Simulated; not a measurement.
Values are calculated unless marked as measured or tabulated.
Correlation energies from several functionals, in hartree. Species: Lr2+ [Rn] 5f14 7s1; Br2+ [Ar] 3d10 4s2 4p3; Ge2+ [Ar] 3d10 4s2. Level of theory: non-relativistic Kohn-Sham, r2SCAN, spin-polarised, spherical densities, point nucleus; meta-GGA in the generalised Kohn-Sham scheme (a radial shooting solver on a logarithmic mesh with Libxc functionals). Every spin shell is full or empty, so the densities are truly spherical. Functionals are evaluated on that one density, not self-consistently.

| functional | Lr2+ | Br2+ | Ge2+ |
|---|---|---|---|
| PW92 | -11.007 | -3.0379 | -2.7684 |
| VWN5 | -11.050 | -3.0525 | -2.7815 |
| Wigner | -5.4789 | -1.6903 | -1.6038 |
| Chachiyo | -10.898 | -2.9924 | -2.7280 |
| PBE | -6.6332 | -1.6104 | -1.4572 |
| PBEsol | -7.3782 | -1.8435 | -1.6696 |
| P86 | -7.4188 | -1.8322 | -1.6577 |
| PW91 | -7.0944 | -1.7521 | -1.5852 |
| AM05 | -10.431 | -2.8086 | -2.5529 |
| OP (B88) | -5.5724 | -1.5434 | -1.4269 |
| TPSS | -6.6281 | -1.6137 | -1.4614 |
| revTPSS | -6.6730 | -1.6373 | -1.4835 |
| SCAN | -6.6959 | -1.6139 | -1.4706 |
| r2SCAN | -6.6983 | -1.6264 | -1.4802 |
| Tao-Mo | -6.5158 | -1.5390 | -1.3926 |

Timing: 3 timed runs behind this took 0.25 to 0.51 s of wall time each, on one thread (processor not recorded).
